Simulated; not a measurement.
Coupled-cluster diagnostics for TaOCl3 (TaCl₃O).

Geometry of the singlet (PBE-D4/def2-SVP):

```xyz
5

Ta   -0.0304    0.0430    0.0002
O    -1.0243    1.4505    0.0063
Cl    1.6951    0.4572   -1.4684
Cl   -1.3603   -1.7039   -0.6966
Cl    0.7199   -0.2469    2.1585
```

In the def2 sets Ta takes a core potential; there is no spin–orbit coupling. Correlated methods freeze 16 core orbitals; core or outer-core shells of Ta are correlated, in sets that lack core-valence functions.

(1) Estimate the CCSD(T) correlation energy, the shares of MP2 and (T), T1 and the reference's ⟨S²⟩ for: charge 0, singlet, own geometry in def2-TZVP; and the rough time on 4 threads of Arm Neoverse N1 on a shared host.

Results:

(1) 
```tsv
state	basis	correlation (eV)	MP2 share (%)	(T) share (%)	T1	⟨S²⟩ (pure)	wall time
charge 0, singlet, own geometry	def2-TZVP	-33.318	95.0	5.0	0.018	0.00 (0.00)	1.9 min
```
Customary marks for T1 are 0.02 (closed shells), 0.045 (open shells) and about 0.05 (3d metals). T1 stays under 0.02 throughout.
